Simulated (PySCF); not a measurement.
H₂Si₂ (SMILES [Si]=[SiH2]), singlet, at a GFN2-xTB geometry.

PySCF was given this input:
```python
from pyscf import gto, scf, dft
from pyscf.prop import polarizability

mol = gto.M(
    atom='''
Si   -0.913803   -0.111535    0.260461
Si    1.175250    0.094191   -0.311145
H    -1.642483    1.114691   -0.168304
H    -2.017765   -0.871874    0.877872
''',
    basis='6-31g',
    charge=0,
    spin=0,
    verbose=4,
)

mf = dft.RKS(mol)
mf.xc = 'camb3lyp'
mf.kernel()
alpha = mf.Polarizability().polarizability()[2, 2]
print('alpha_zz =', alpha)
```

Task: Estimate the HOMO energy that CAMB3LYP/6-31G, polarisability in PySCF returns for this input.

Result: -7.03 eV

Task: Give the nuclear repulsion energy at the level CAMB3LYP/6-31G, polarisability.

Result: 62.4614 Eh

Task: Estimate the HOMO-LUMO gap that CAMB3LYP/6-31G, polarisability returns for this input.

Result: 4.69 eV
